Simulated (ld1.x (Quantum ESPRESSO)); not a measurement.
## LDA (PZ) ultrasoft dataset for Mo (Z = 42), fully relativistic all-electron reference.

```
Element                 : molybdenum (Mo)
Generator               : ld1.x (Quantum ESPRESSO) 7.5
Type                    : ultrasoft
Functional              : LDA (PZ)
Relativity              : fully relativistic
Frozen core             : [Kr]
Valence charge          : 6
Reference configuration : 4d5 5s1 5p0
Partial waves           : 5s (bound): rcut 2.20, rcutus 2.70 bohr; 5s channel at 4 Ry: rcut 2.20, rcutus 2.70 bohr; 5p (bound, empty): rcut 3.20, rcutus 4.40 bohr; 5p channel at 1.1 Ry: rcut 3.20, rcutus 4.40 bohr; 4d (bound): rcut 1.85, rcutus 2.25 bohr; 4d channel at 0.3 Ry: rcut 1.85, rcutus 2.25 bohr
Local potential         : all-electron potential smoothed inside 2.85 bohr (lloc = -1)
Core correction         : a·sin(br)/r model core, default radius (core density twice the valence density)
Augmentation charge     : built from norm-conserving waves at rcut, not smoothed further
```

Open shells are filled in proportion to 2j + 1 (rel_dist='average').

All-electron outer shells of the reference configuration (LDA (PZ), scalar-relativistic, ld1.x):

| shell | level (eV) | outermost node (bohr) | outermost maximum (bohr) |
| --- | --- | --- | --- |
| 4s | -64.42 | 0.51 | 0.99 |
| 4p | -38.59 | 0.52 | 1.06 |
| 5s | -4.33 | 1.34 | 2.93 |
| 4d | -3.94 | 0.53 | 1.38 |
| 5p | -1.16 | 1.54 | 4.05 |

Task: Does the generator finish with these settings?

Result: No. ld1.x (Quantum ESPRESSO) 7.5 stopped with "run_pseudo: Errors in PS-KS equation": the pseudo-atom solver did not find the valence states with the expected number of nodes, which is the usual sign of a ghost state. Before that it printed "Warning: n=1, l=0 expected 0 nodes, found 1".

Time and hardware: the calculation behind this lasted 0.94 s of wall time on one thread (processor not recorded).
